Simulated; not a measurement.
Reactions of CH₆BP (`CBP`).

Isolated molecules relaxed with PBE0-D4/def2-TZVP; ΔE leaves out vibrations. CCSD(T)/CBS adds triple-zeta CCSD(T) − MP2 to the extrapolated MP2 energy (def2 sets, frozen cores). This one scheme is used for every species. DFT in def2-TZVPP. For Br, Ge outer-core shells are correlated without core-valence functions, which leaves a few kJ/mol of doubt a bond. Scalar relativity is left out up to krypton. One conformer a species, not always the lowest. Close contacts that the SMILES don't draw, and that count in the energies: Br···B 2.47 Å in `CBCBr`.

| reaction | ωB97X-V (kJ/mol) | PBE-D4 (kJ/mol) | r2SCAN-D4 (kJ/mol) |
| --- | --- | --- | --- |
| `CBP` + `FCN[SiH2]Cl` → `CBNCF` + `P[SiH2]Cl` | -73 | -78 | -73 |
| `CBP` + `C[N](C)[ZnH]` → `CN(C)P` + `C[BH][ZnH]` | 83 | 92 | 97 |
| `CBP` + `OCS` → `OCSP` + `BC` | 14 | 15 | 15 |
| `CBP` + `N[SiH2]F` → `F[SiH2]NP` + `BC` | 52 | 67 | 64 |
| `CBP` + `[BH2][GeH2][BH]N` → `[BH2][GeH2][PH2]` + `CBBN` | 27 | 31 | 32 |
| `CBP` + `C[SiH2]CBr` → `CBCBr` + `C[SiH2]P` | -9 | -16 | -13 |
| `CBP` + `[NH2][Al]1[CH2][CH2]1` → `CB(N)P` + `[CH2]1[CH2][AlH]1` | -40 | -44 | -37 |
| `CBP` + H₂ → `BC` + PH₃ | 8 | 24 | 21 |
| `CBP` + `[SH][GeH3]` → `CB[S][GeH3]` + PH₃ | -67 | -66 | -66 |
| `CBP` + `C#C[SiH2][GeH3]` → `C#C[SiH2]P` + `C[BH][GeH3]` | 34 | 38 | 38 |

Question: Give the CCSD(T)/CBS values in the same order. (Best estimate.)

Answer: the program gave: -73, 88, 14, 55, 32, -12, -37, 12, -69, 32 kJ/mol.

Largest T1 diagnostic: 0.015, for `C[N](C)[ZnH]`.

Wall-clock times of runs on species here (2 to 12 atoms): PBE-D4/def2-TZVPP single point (28 runs), 0.1 to 6 s each; r2SCAN-D4/def2-TZVPP single point (28 runs), 0.2 to 10 s each; PBE0-D4/def2-TZVP relaxation (28 runs), 0.15 to 86 s each; PBE0-D4/def2-TZVP vibrational analysis (25 runs), 0.15 s to 4.5 min each. They ran on 2 to 4 threads of various Arm Neoverse and Intel Xeon processors (where recorded). Some hosts were shared with other jobs. The program was a development build.
